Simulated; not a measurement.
The numbers below are computed, except where a source is named.
Question: Coulomb parameter of the 5f shell of neutral americium in the model configuration [Rn] 5f6 6d1 7s2, as a second difference U = [E(n + 0.25) + E(n - 0.25) - 2 E(n)] / (0.25)^2 with all orbitals relaxed. "Bare": the charge of the atom changes with n. "Screened": the 6d shell takes up the change at fixed total charge, which measures U(5f,5f) + U(6d,6d) - 2 U(5f,6d). Level of theory: Dirac Kohn-Sham, LDA (Slater exchange, Perdew-Wang correlation), spin-unpolarised, spherical densities, point nucleus; open shells are shared between the two j in proportion to 2j + 1 (a radial shooting solver on a logarithmic mesh with Libxc functionals). Estimate both.

Answer: U(bare) = 10.113 eV, U(screened by 6d) = 2.617 eV, against the Slater integral F0(5f,5f) = 19.114 eV with frozen orbitals. The step up makes a negative ion, whose loosely bound charge lowers the bare value.

Timing: 5 timed runs behind this needed 0.33 to 0.37 s of wall time each (median 0.35 s), on one thread (processor not recorded).
